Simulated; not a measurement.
Reactions of CH₇AsOSi, SMILES `O[SiH2]C[AsH2]`.

Computed with an electronic-structure code on PBE0-D4/def2-TZVP structures; ΔE is electronic, products minus reactants. CBS: MP2 limit from def2 TZ/QZ plus the TZ coupled-cluster correction, frozen cores. This one scheme is used for every species. def2 core potentials past Kr. For As, Ge, Sn outer-core shells are correlated without core-valence functions, which leaves a few kJ/mol of doubt a bond. Scalar relativity is left out up to krypton. Each species was taken in one conformer, which may not be the lowest.

Order these by ΔE at CCSD(T)/CBS, lowest first. (Best estimate.)
A. `O[SiH2]C[AsH2]` + `C[N]([SiH3])[GeH3]` → `CN([SiH3])[AsH2]` + `O[SiH2][CH2][GeH3]`
B. `O[SiH2]C[AsH2]` + `OC[SiH](S)Cl` → `O[SiH2][SiH](S)Cl` + `OCC[AsH2]`
C. `O[SiH2]C[AsH2]` + `OCC[SiH2]S` → `O[SiH2]C[SiH2]S` + `OCC[AsH2]`
D. `O[SiH2]C[AsH2]` + `[SiH3]O[SiH2][SiH3]` → `O[SiH2]O[SiH2][SiH3]` + `[SiH3]C[AsH2]`
E. `O[SiH2]C[AsH2]` + `CO[SiH]([SiH3])S` → `[SiH3][SiH](S)[AsH2]` + `COC[SiH2]O`
F. `O[SiH2]C[AsH2]` + `[F][SnH3]` → `[F][SnH2][AsH2]` + `C[SiH2]O`
G. `O[SiH2]C[AsH2]` + `S[S][GeH3]` → `[GeH3][S]S[AsH2]` + `C[SiH2]O`

F (-0.92 eV), G (-0.50 eV), D (-0.19 eV), C (+0.02 eV), A (+0.24 eV), B (+0.41 eV), E (+1.45 eV).

Largest T1 diagnostic: 0.014, for `[F][SnH3]`.

Wall-clock times of runs on species here (5 to 13 atoms): PBE0-D4/def2-TZVP relaxation (20 runs), 4.6 s to 4.1 min each; PBE0-D4/def2-TZVP vibrational analysis (12 runs), 22 s to 10 min each. They ran on 2 to 4 threads of various AMD EPYC, Arm Neoverse and Intel Xeon processors (where recorded). Some hosts were shared, and the program was a development build.
